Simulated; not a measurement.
```yaml
crystal:
  periodic: [false, false, false]
  atoms:
    - {symbol: F, position_ang: [0.669548, -2.291579, 0.193700]}
    - {symbol: Ga, position_ang: [0.853563, -0.597134, 0.578287]}
    - {symbol: F, position_ang: [1.680433, -0.342207, 2.091478]}
    - {symbol: C, position_ang: [0.067966, 0.790214, -0.516575]}
    - {symbol: Se, position_ang: [-1.839511, 0.670650, -0.033057]}
    - {symbol: H, position_ang: [0.389519, 1.778338, -0.191584]}
    - {symbol: H, position_ang: [0.196508, 0.692468, -1.590907]}
    - {symbol: H, position_ang: [-2.018016, -0.700760, -0.531332]}
basis:
  gaussian: {orbitals: cc-pVTZ-DK}
total_charge: -2
hamiltonian: {xc: {name: wB97X-V}}
scf: {lower_state_search: light}
output: {forces: true}
```

```sh
$ dft run in.yaml --threads 4 --pin off --events-out ev --progress --plain --max-ram 10444MiB
```

Shortened log:

```
Functional definition: wB97X-V
1448 factors; their error is unknown
287 factors; integrals over basis functions are off by at most 1.8e-5 eV
mean field evaluation 1: about -125524.5251 eV, gradient 4.1e1 eV
mean field evaluation 2: about -125525.4533 eV, gradient 3.9e1 eV
mean field evaluation 4: about -125527.7602 eV, gradient 2.4e0 eV
mean field evaluation 8: about -125527.7900 eV, gradient 2.2e-1 eV
mean field evaluation 16: about -125528.1398 eV, gradient 1.1e-2 eV
mean field -125528.13976471 eV, -4613.0740503241 hartree, gradient 2.9e-5 eV, S^2 0.000000; 0 other end points of the search recorded, 0 dependent functions left out
reference -125528.13976267 eV, -4613.0740502490 hartree; 47, 47 occupied and 171, 171 virtual orbitals, 1448 factors
Total energy: -125528.13976267 eV, -4613.0740502490 hartree
Relativity: scalar
Atom 0 at     0.669548    -2.291579     0.193700 Å, force    -0.789887    -2.237097    -0.011207 eV/Å
Atom 1 at     0.853563    -0.597134     0.578287 Å, force     2.142047     0.966057    -2.227332 eV/Å
Atom 2 at     1.680433    -0.342207     2.091478 Å, force     0.485791     0.177210     2.532988 eV/Å
Atom 3 at     0.067966     0.790214    -0.516575 Å, force     0.207195     0.136745    -0.224325 eV/Å
Atom 4 at    -1.839511     0.670650    -0.033057 Å, force    -2.778424     1.328657     0.651837 eV/Å
Atom 5 at     0.389519     1.778338    -0.191584 Å, force     0.065115     0.310778     0.163221 eV/Å
Atom 6 at     0.196508     0.692468    -1.590907 Å, force     0.160443    -0.068436    -0.647709 eV/Å
Atom 7 at    -2.018016    -0.700760    -0.531332 Å, force     0.507720    -0.613915    -0.237474 eV/Å
Dipole moment:    -0.991931     0.073024     0.224458 e Å
```

(1) What is wrong with this run?

## Answers

(1) The charge is far from anything that the molecule holds. The calculation finished and met its thresholds. The result belongs to that input, not to the molecule as meant.
